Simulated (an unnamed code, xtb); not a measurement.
**Ranking isomers of C6H14S**

8 gas-phase structures of C6H14S, from a drawn sample of its isomers (lower ones may exist). Each was relaxed with GFN2-xTB; where two conformers were screened, the lower at r2SCAN-D4/def2-SVP is listed:

A. `CC(C)SC(C)C`, a singlet
B. `CC[C@H](S)C(C)C`, a singlet
C. `CCCC(C)(C)S`, a singlet
D. `CC(C)(C)CCS`, a singlet
E. `CC(C)CCCS`, a singlet
F. `CC(C)[C@H](C)CS`, a singlet
G. `CCCCCCS`, a singlet
H. `CC(C)C(C)(C)S`, a singlet

Task: Make a reasoned guess at their ranking by r2SCAN-D4/def2-SVP single-point energy.

Result: Calculated order at r2SCAN-D4/def2-SVP: C (0.000), H (0.005), B (0.073), A (0.087), D (0.089), F (0.109), E (0.146), G (0.160) eV. Less than 1 kcal/mol parts C and H; B and A; A and D; D and F; F and E; E and G, so the order within those pairs means little.

Energies above the lowest of each column, in eV; the last columns are at PBE-D3(BJ)/def2-SVP geometries and were run for some of them only (a dash: not run or not comparable):

```json
{"structure": "C", "GFN2-xTB": "0.006", "HF/STO-3G": "0.160", "r2SCAN-D4/def2-SVP": "0.000", "PBE-D3(BJ)/def2-SVP": "0.000", "CCSD(T)/def2-SVP + ΔMP2/def2-TZVPP": "0.016"}
{"structure": "H", "GFN2-xTB": "0.020", "HF/STO-3G": "0.260", "r2SCAN-D4/def2-SVP": "0.005", "PBE-D3(BJ)/def2-SVP": "0.007", "CCSD(T)/def2-SVP + ΔMP2/def2-TZVPP": "0.000"}
{"structure": "B", "GFN2-xTB": "0.067", "HF/STO-3G": "0.183", "r2SCAN-D4/def2-SVP": "0.073", "PBE-D3(BJ)/def2-SVP": "0.039", "CCSD(T)/def2-SVP + ΔMP2/def2-TZVPP": "0.092"}
{"structure": "A", "GFN2-xTB": "0.153", "HF/STO-3G": "0.000", "r2SCAN-D4/def2-SVP": "0.087", "PBE-D3(BJ)/def2-SVP": "0.056", "CCSD(T)/def2-SVP + ΔMP2/def2-TZVPP": "0.082"}
{"structure": "D", "GFN2-xTB": "0.000", "HF/STO-3G": "0.113", "r2SCAN-D4/def2-SVP": "0.089", "PBE-D3(BJ)/def2-SVP": "0.087", "CCSD(T)/def2-SVP + ΔMP2/def2-TZVPP": "0.042"}
{"structure": "F", "GFN2-xTB": "0.095", "HF/STO-3G": "0.199", "r2SCAN-D4/def2-SVP": "0.109", "PBE-D3(BJ)/def2-SVP": "0.084", "CCSD(T)/def2-SVP + ΔMP2/def2-TZVPP": "0.103"}
{"structure": "E", "GFN2-xTB": "0.091", "HF/STO-3G": "0.090", "r2SCAN-D4/def2-SVP": "0.146", "PBE-D3(BJ)/def2-SVP": "0.116", "CCSD(T)/def2-SVP + ΔMP2/def2-TZVPP": "0.141"}
{"structure": "G", "GFN2-xTB": "0.149", "HF/STO-3G": "0.088", "r2SCAN-D4/def2-SVP": "0.160", "PBE-D3(BJ)/def2-SVP": "–", "CCSD(T)/def2-SVP + ΔMP2/def2-TZVPP": "–"}
```

CCSD(T)/def2-SVP + ΔMP2/def2-TZVPP puts H lowest of those it was run on, with C and D within 1 kcal/mol; HF/STO-3G picks A. CCSD(T)/def2-SVP + ΔMP2/def2-TZVPP orders those it was run on as H (0.000), C (0.016), D (0.042), A (0.082), B (0.092), F (0.103), E (0.141) eV. Less than 1 kcal/mol parts H and C; C and D; D and A; A and B; B and F; F and E, so the order within those pairs means little. Flexible structures stand in one conformer each, not always the lowest. Frequencies (GFN2-xTB) were run for A, B, C, D, E, F, H alone. ΔMP2 is the change of the MP2 energy from the smaller to the larger basis.

Over these structures GFN2-xTB departs from r2SCAN-D4/def2-SVP by 0.031 eV on average once a common shift is removed. The r2SCAN-D4/def2-SVP energy: about 1.9 s on a shared host (unnamed code).

Hardware for the timed runs behind this: 4 threads of AMD EPYC 7R43 (Zen 3). The machines were shared, and the unnamed code was a development build.
